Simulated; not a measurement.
Consider the formal exchange of groups at a B–F bond: `COCBF` + `B/C=C(/C)F` → `BBCOC` + `C/C(F)=C\F`.

Gas-phase electronic energies from the program, PBE0-D4/def2-TZVP geometries. CBS: MP2 limit from def2 TZ/QZ plus the TZ coupled-cluster correction, frozen cores. Double bonds are as drawn, so ΔE can hold a change between cis and trans. Functionals use def2-TZVPP. One conformer a species, not always the lowest.

`COCBF`:

Cartesian coordinates in Å:
```
C 1.037 -0.033 1.167
O 0.303 -0.994 0.462
C -0.154 -0.505 -0.779
B -1.352 0.503 -0.702
F -1.822 1.002 -1.836
H 1.943 0.262 0.618
H 0.445 0.873 1.365
H 1.329 -0.474 2.121
H 0.676 -0.086 -1.375
H -0.502 -1.375 -1.354
H -1.901 0.828 0.314
```

`B/C=C(/C)F`:

Z-matrix (Å, degrees):
```
C
C 1 1.479
H 1 1.094 2 109.8
H 1 1.094 2 109.9 3 117.6
H 1 1.088 2 111.1 3 -121.2
C 2 1.342 1 128.4 3 120.9
F 2 1.333 1 111.1 3 -59.1
B 6 1.522 2 124.4 1 -180.0
H 6 1.086 2 114.0 1 0.0
H 8 1.197 6 119.9 2 179.9
H 8 1.195 6 120.9 2 -0.1
```

`BBCOC`:

Cartesian coordinates in Å:
```
B 1.907 1.081 1.728
B 1.292 0.099 0.569
C -0.163 0.075 0.012
O -0.375 -0.892 -0.986
C -1.690 -0.887 -1.465
H 2.442 2.122 1.463
H 1.921 0.767 2.887
H 2.075 -0.691 0.104
H -0.862 -0.077 0.858
H -0.413 1.086 -0.364
H -1.767 -1.661 -2.230
H -2.413 -1.105 -0.665
H -1.954 0.082 -1.911
```

`C/C(F)=C\F`:

Z-matrix (Å, degrees):
```
C
C 1 1.476
H 1 1.093 2 110.3
H 1 1.089 2 110.3 3 -120.5
H 1 1.093 2 110.4 3 119.0
F 2 1.346 1 114.4 3 -59.5
C 2 1.323 1 128.4 3 120.5
F 7 1.339 2 120.9 1 0.0
H 7 1.082 2 124.5 1 -180.0
```

CCSD(T)/CBS gives +2.95 eV.

(1) Another level gave +2.82 eV. Which?
A. PBE-D4/def2-TZVPP
B. MP2/def2-TZVPP
C. PBE0/def2-TZVPP
D. B2PLYP/def2-TZVPP

Largest T1 diagnostic among the species: 0.012.

Answers

(1) C. PBE0 2.82, MP2/def2-TZVPP 3.13, B2PLYP 2.97, PBE-D4 2.76 eV.

From PBE to PBE0 (25 % exact exchange), in def2-TZVPP and without D4, ΔE moves by +0.07 eV.

CCSD(T)/CBS has its own doubt, a few kJ/mol and more with outer-core shells, so smaller differences from it don't rank the levels.

Wall-clock times of runs on species here (9 to 13 atoms): PBE-D4/def2-TZVPP single point (4 runs), 1.9 to 3.4 s each; PBE0-D4/def2-TZVPP single point (4 runs), 2.2 to 3.5 s each; PBE0-D4/def2-TZVP relaxation (4 runs), 16 to 45 s each; PBE0-D4/def2-TZVP vibrational analysis (2 runs), 1.8 to 3.1 min each; CCSD(T)/def2-TZVPP single point (4 runs), 1.7 to 2.9 min each. They ran on 2 to 4 threads of Arm Neoverse N1 or Arm Neoverse V1 (where recorded). Some hosts were shared, so the times are rough. The program was a development build.
